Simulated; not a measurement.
Question: The francium ion Fr4+, [Hg] 6p3. Calculated with a radial shooting solver on a logarithmic mesh with Libxc functionals: non-relativistic Kohn-Sham, exchange-only PBE, spin-polarised, spherical densities, point nucleus. Every spin shell is full or empty, so the densities are truly spherical. Functionals are evaluated on that one density, not self-consistently. Rank these exchange functionals by their error against the exact value of the orbitals, and give that value: LDA, B88, PBE, revPBE, PW86, OPTX, SOGGA, B86b, EV93, TPSS, revTPSS, Tao-Mo, MVS.

Answer: Exact: -393.230 hartree. From best to worst, with 100 (|E| - |E exact|)/|E exact| (equal figures are ties): B88 +0.02, MVS +0.04, B86b -0.05, revPBE -0.30, PBE -0.38, PW86 -0.46, TPSS -0.48, EV93 -0.57, Tao-Mo -0.87, revTPSS -0.93, SOGGA -1.79, OPTX +1.95, LDA -3.71.

Time and hardware: the run behind this took 0.33 s of wall time on one thread (processor not recorded).
